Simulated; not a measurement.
The boron ion B4+, configuration 2p1 (not the ground configuration).

Calculated with a radial shooting solver on a logarithmic mesh with Libxc functionals: scalar-relativistic Kohn-Sham, RPBE, spin-polarised, spherical densities, finite nucleus; open shells are filled with parallel spins first; Fermi nuclear charge, rms radius 2.406 fm.

Energy parts (hartree):
| part | energy |
|---|---|
| total | -3.12913 |
| kinetic | 3.12238 |
| electron-nucleus | -6.24774 |
| Hartree | 0.45438 |
| exchange-correlation | -0.45814 |

Orbitals (lengths in bohr, moments of r in powers of bohr; r(max) is where P^2 peaks):
2p up: occ. 1; eigenvalue (hartree) -2.80035; r(max) 0.7982

The highest occupied level is 2p up at -76.201 eV. Spin moment in Bohr magnetons: 1. Summed over all electrons, <r^2> = 1.202 bohr^2, which gives a Langevin (diamagnetic) susceptibility term of -0.952 x 10^-6 cm^3/mol. The electron density at the nucleus is 2.719e-11 e/bohr^3 (large components only). The density falls to 0.001 e/bohr^3 at r = 2.16 bohr.

Time and hardware: the run behind this took 0.04 s of wall time on one thread (processor not recorded).
